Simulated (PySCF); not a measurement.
C5H11Te, charge +1, singlet, at a GFN2-xTB geometry (a state made from the parent by changing its charge) (core potentials on Te); DF-BHANDHLYP/def2-SVP (PySCF).

The PySCF input:
```python
from pyscf import gto, scf, dft

mol = gto.M(
    atom='''
C     2.45093753    0.67229573    1.04245502
C     1.93608110    0.09701830   -0.19246417
Te    0.06500009   -0.37297469   -0.71944426
C    -1.04164612    0.23310829    1.12377920
C    -2.33356411   -0.56230883    1.15774630
C    -1.27071350    1.73218822    1.10996991
H     1.69689534    0.86154037    1.80178292
H     2.97924399    1.60418971    0.81177380
H     3.23072044    0.01826996    1.44768547
H     2.67756294   -0.12193408   -0.95601338
H    -0.38908996   -0.06638076    1.94875638
H    -2.86774093   -0.32669023    2.07703197
H    -2.98295095   -0.30602703    0.32166933
H    -2.14559345   -1.63559226    1.14697742
H    -1.77143295    2.01603025    2.03468681
H    -0.33926014    2.29277472    1.04495281
H    -1.91492824    2.02469342    0.28288023
''',
    basis='def2-svp',
    ecp={'Te': 'def2-svp'},
    charge=1,
    verbose=4,
)

mf = dft.RKS(mol)
mf.xc = 'bhandhlyp'
mf = mf.density_fit(auxbasis='def2-universal-jkfit')
mf.kernel()
```

Output, abridged:

```
PySCF version 2.14.0

[INPUT] verbose = 4
[INPUT] num. atoms = 17
[INPUT] num. electrons = 64
[INPUT] charge = 1
[INPUT] spin (= nelec alpha-beta = 2S) = 0
[INPUT] symmetry False subgroup None
[INPUT] Mole.unit = angstrom
[INPUT] Symbol           X                Y                Z      unit          X                Y                Z       unit  Magmom
[INPUT]  1 C      2.450937530000   0.672295730000   1.042455020000 AA    4.631600680118   1.270454804415   1.969954484978 Bohr   0.0
[INPUT]  2 C      1.936081100000   0.097018300000  -0.192464170000 AA    3.658663033947   0.183338016071  -0.363704570092 Bohr   0.0
[INPUT]  3 Te     0.065000090000  -0.372974690000  -0.719444260000 AA    0.122832368172  -0.704820015495  -1.359552613290 Bohr   0.0
[INPUT]  4 C     -1.041646120000   0.233108290000   1.123779200000 AA   -1.968425885516   0.440510825466   2.123634912483 Bohr   0.0
[INPUT]  5 C     -2.333564110000  -0.562308830000   1.157746300000 AA   -4.409797062014  -1.062609686125   2.187823428729 Bohr   0.0
[INPUT]  6 C     -1.270713500000   1.732188220000   1.109969910000 AA   -2.401300497788   3.273361331998   2.097539136408 Bohr   0.0
[INPUT]  7 H      1.696895340000   0.861540370000   1.801782920000 AA    3.206667454651   1.628075344556   3.404876254719 Bohr   0.0
[INPUT]  8 H      2.979243990000   1.604189710000   0.811773800000 AA    5.629955199356   3.031479203745   1.534030157097 Bohr   0.0
[INPUT]  9 H      3.230720440000   0.018269960000   1.447685470000 AA    6.105176816634   0.034525220707   2.735729052812 Bohr   0.0
[INPUT] 10 H      2.677562940000  -0.121934080000  -0.956013380000 AA    5.059860637885  -0.230422016451  -1.806603459620 Bohr   0.0
[INPUT] 11 H     -0.389089960000  -0.066380760000   1.948756380000 AA   -0.735273462218  -0.125441456340   3.682615841699 Bohr   0.0
[INPUT] 12 H     -2.867740930000  -0.326690230000   2.077031970000 AA   -5.419244953906  -0.617355062271   3.925021575266 Bohr   0.0
[INPUT] 13 H     -2.982950950000  -0.306027030000   0.321669330000 AA   -5.636960338511  -0.578307273414   0.607866936372 Bohr   0.0
[INPUT] 14 H     -2.145593450000  -1.635592260000   1.146977420000 AA   -4.054583995161  -3.090821422858   2.167473194860 Bohr   0.0
[INPUT] 15 H     -1.771432950000   2.016030250000   2.034686810000 AA   -3.347523123530   3.809745031338   3.845000820165 Bohr   0.0
[INPUT] 16 H     -0.339260140000   2.292774720000   1.044952810000 AA   -0.641108749582   4.332716286126   1.974674623995 Bohr   0.0
[INPUT] 17 H     -1.914928240000   2.024693420000   0.282880230000 AA   -3.618689921795   3.826116050009   0.534566160754 Bohr   0.0

nuclear repulsion = 347.633813572488
number of shells = 73
number of NR pGTOs = 258
number of NR cGTOs = 151
basis = def2-svp
ecp = {'Te': 'def2-svp'}

******** <class 'pyscf.df.df_jk.DFRKS'> ********
method = DFRKS
initial guess = minao
damping factor = 0
level_shift factor = 0
DIIS = <class 'pyscf.scf.diis.CDIIS'>
diis_start_cycle = 1
diis_space = 8
diis_damp = 0
SCF conv_tol = 1e-09
SCF conv_tol_grad = None
SCF max_cycles = 50
direct_scf = False
XC library pyscf.dft.libxc version 7.1.2
    S. Lehtola, C. Steigemann, M. J. T. Oliveira, and M. A. L. Marques,  SoftwareX 7, 1–5 (2018)
XC functionals = bhandhlyp
    A. D. Becke,  J. Chem. Phys. 98, 1372 (1993)
    Defined through Gaussian implementation.
radial grids:
    Treutler-Ahlrichs [JCP 102, 346 (1995); DOI:10.1063/1.469408] (M4) radial grids

becke partition: Becke, JCP 88, 2547 (1988); DOI:10.1063/1.454033
pruning grids: <function nwchem_prune>
grids dens level: 3
symmetrized grids: False
atomic radii adjust function: <function treutler_atomic_radii_adjust>
small_rho_cutoff = 0
Set gradient conv threshold to 3.16228e-05
Initial guess from minao.
tot grids = 200440
******** <class 'pyscf.df.df.DF'> ********
auxbasis = def2-universal-jkfit
init E= -437.065774995617
  HOMO = -0.686419228516471  LUMO = -0.58435214306725  gap/eV = 2.77739
cycle= 1 E= -462.441390409203  delta_E= -25.4  |g|= 2.76  |ddm|= 8.81
  HOMO = -0.199692355006466  LUMO = -0.150358315714108  gap/eV = 1.34245
cycle= 2 E= -459.825719962149  delta_E= 2.62  |g|= 3.11  |ddm|= 17.7
  HOMO = -0.454804115086154  LUMO = -0.248318054618544  gap/eV = 5.61877
cycle= 3 E= -464.131046240961  delta_E= -4.31  |g|= 0.964  |ddm|= 16.6
  HOMO = -0.492248502985857  LUMO = -0.348829563772854  gap/eV = 3.90263
cycle= 4 E= -464.443629300167  delta_E= -0.313  |g|= 0.542  |ddm|= 1.79
  HOMO = -0.46238415195984  LUMO = -0.246218605078331  gap/eV = 5.88216
cycle= 5 E= -464.527102432179  delta_E= -0.0835  |g|= 0.153  |ddm|= 0.653
  HOMO = -0.483912387572396  LUMO = -0.257560629959675  gap/eV = 6.15935
cycle= 6 E= -464.5332481767  delta_E= -0.00615  |g|= 0.0406  |ddm|= 0.183
  HOMO = -0.488485421788384  LUMO = -0.255726188871623  gap/eV = 6.33370
cycle= 7 E= -464.533777877861  delta_E= -0.00053  |g|= 0.0129  |ddm|= 0.0595
  HOMO = -0.487913323343459  LUMO = -0.254397740311463  gap/eV = 6.35428
cycle= 8 E= -464.533830251615  delta_E= -5.24e-05  |g|= 0.0059  |ddm|= 0.0183
  HOMO = -0.487827920147957  LUMO = -0.254556118246759  gap/eV = 6.34765
cycle= 9 E= -464.533840469421  delta_E= -1.02e-05  |g|= 0.00228  |ddm|= 0.0068
  HOMO = -0.48773658390558  LUMO = -0.254636418676371  gap/eV = 6.34298
cycle= 10 E= -464.533842519744  delta_E= -2.05e-06  |g|= 0.000734  |ddm|= 0.00385
  HOMO = -0.487725879478448  LUMO = -0.25466424832716  gap/eV = 6.34193
cycle= 11 E= -464.533842749414  delta_E= -2.3e-07  |g|= 0.000122  |ddm|= 0.00156
  HOMO = -0.48772311781552  LUMO = -0.254663384938109  gap/eV = 6.34188
cycle= 12 E= -464.533842756486  delta_E= -7.07e-09  |g|= 4.98e-05  |ddm|= 0.000288
  HOMO = -0.487718812202587  LUMO = -0.254661734049067  gap/eV = 6.34181
cycle= 13 E= -464.533842757493  delta_E= -1.01e-09  |g|= 1.67e-05  |ddm|= 0.000102
  HOMO = -0.487718183474259  LUMO = -0.254662116559579  gap/eV = 6.34178
cycle= 14 E= -464.533842757625  delta_E= -1.32e-10  |g|= 1.99e-06  |ddm|= 4.63e-05
  HOMO = -0.487718332143437  LUMO = -0.254662247506223  gap/eV = 6.34178
Extra cycle  E= -464.533842757631  delta_E= -6.25e-12  |g|= 1.41e-06  |ddm|= 4.71e-06
converged SCF energy = -464.533842757631
```
